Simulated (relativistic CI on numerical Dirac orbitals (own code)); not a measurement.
# Radial parameters of Bk XIII

Computed by Dirac-Coulomb-Breit CI, KLI orbitals optimised for each configuration, a model potential for QED, unscaled Slater integrals (own radial code, finite nucleus).

Slater integrals F^k, G^k are unscaled and averaged over j, outside the closed core [Xe] 4f14 5d10; ζ comes from projecting the Hamiltonian with its Breit term on Σ l·s of the shell.

- 5f3 6s2 6p2: F^2(5f,5f) = 108460, F^4(5f,5f) = 72737, F^6(5f,5f) = 54157, ζ(5f) = 4453.2, F^2(6p,6p) = 80343, F^2(5f,6p) = 74592, G^2(5f,6p) = 40373, G^4(5f,6p) = 32205, ζ(6p) = 113060 cm⁻¹; <r>(5f) = 0.9456, <r^2>(5f) = 1.024, <r>(6p) = 1.341, <r^2>(6p) = 1.997 (bohr units).
- 5f 6s2 6p4: ζ(5f) = 4901.1, F^2(6p,6p) = 81275, F^2(5f,6p) = 75276, G^2(5f,6p) = 39753, G^4(5f,6p) = 31914, ζ(6p) = 117200 cm⁻¹; <r>(5f) = 0.9276, <r^2>(5f) = 0.9849, <r>(6p) = 1.324, <r^2>(6p) = 1.948 (bohr units).
- 5f5 6s2: F^2(5f,5f) = 106460, F^4(5f,5f) = 71279, F^6(5f,5f) = 53013, ζ(5f) = 4010.4 cm⁻¹; <r>(5f) = 0.9633, <r^2>(5f) = 1.064 (bohr units).

Averages of the first 10 configurations, taken without configuration mixing, which lowers the lowest level and can move excited configurations by several eV; other configurations of the list can lie among them:

```
 Configuration  Parity  States  Average energy above the lowest level (eV)
   5f3 6s2 6p2     odd    5460                                        34.9
    5f 6s2 6p4     odd     210                                        37.4
       5f5 6s2     odd    2002                                        39.0
    5f4 6s2 6p     odd    6006                                        36.1
    5f2 6s 6p4    even    2730                                        78.1
 5f 6s2 6p3 6d    even    2800                                        86.4
 5f 6s2 6p3 7s    even     560                                       109.0
    5f4 6s2 7s    even    2002                                       103.4
5f2 6s2 6p2 7s    even    2730                                       105.4
5f 6s2 6p2 7s2     odd     210                                       182.8
```

Timing: the run behind this took 3.2 s of wall time on one thread (processor not recorded).
